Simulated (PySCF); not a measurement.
Work out the structure from these simulated measurements.

Formula: C3H12AsIn.

* NMR, other nuclei: isotropic shieldings of nuclei other than C and H, by class: 1381 (1 As) ppm [GIAO KT2/pcSseg-1 (def2-TZVP on In)]
* 13C NMR: chemical shifts (computed TMS as zero) by class: 14.3 (3 C) ppm [GIAO KT2/pcSseg-1 (def2-TZVP on In)]
* 1H NMR: chemical shifts (computed TMS as zero) by class: 4.66 (3 H), 1.13 (9 H) ppm [GIAO KT2/pcSseg-1 (def2-TZVP on In)]
* Triplet: lowest triplet excitation (Tamm–Dancoff): 5.96 eV [TDA CAM-B3LYP/def2-SVPD]
* Dipole: 5.37 D [CAM-B3LYP/def2-SVPD]
* Rotational structure: rotational constants A, B, C: 3.111, 0.729, 0.728 GHz [PBE0-D3(BJ)/def2-SVP]
* Polarisability: 116.4 au [CAM-B3LYP/def2-SVPD]
* UV, first state: lowest singlet excitation: 6.38 eV (194 nm, f = 0.001 summed over 2 states within 0.01 eV) [TDDFT CAM-B3LYP/def2-SVPD]

Gas-phase values; electronic properties from PySCF, density fitting. Levels stand in brackets. Isolated species at its PBE0-D3(BJ)/def2-SVP geometry, gas phase. Atoms past krypton carry effective core potentials; spin–orbit coupling is left out. NMR classes are plain means over equivalent atoms (diastereotopic ones count apart unless rotation or inversion swaps them), as if these changed places fast.

Task: What is the compound? Reason from the data.

Result: 3 carbons fall into 1 class: carbon bonded to As and 3 H (14.3 ppm, 3 C). Hydrogen classes from least to most shielded: 3 H on an indium bonded to As and 3 H (4.66 ppm), 9 H on 3 like atoms (carbon bonded to As and 3 H) (1.13 ppm). The other shieldings belong to: 1381 ppm, arsenic bonded to 3 C and In. By its constants the optimised geometry is a nearly prolate symmetric top. Structure: In(AsMe3)H3 (`[H][In]([H])([H])<-[As](C)(C)C`). Computed isomers that give other values at the same levels: `[CH3][In]([CH3])([CH3])<-[AsH3]` (13C chemical shifts (computed TMS as zero) by class: -6.8 (3 C) ppm). The assignments are read from this structure; whether some other isomer fits the data as well wasn't checked. NMR values of atoms bound to As and In lack the spin–orbit term that these neighbours bring.

Wall time of the runs with 17 atoms in the input: KT2/pcSseg-1 In:def2-TZVP NMR shielding (2 runs), 34 to 48 s each; TDDFT CAM-B3LYP/def2-SVPD, 71 s; PBE0-D3(BJ)/def2-SVP geometry optimisation, 1.7 min. They ran on one thread of Arm Neoverse V1 or Intel Xeon 6975P-C. This isn't a like-for-like benchmark. The hosts were shared with other jobs.
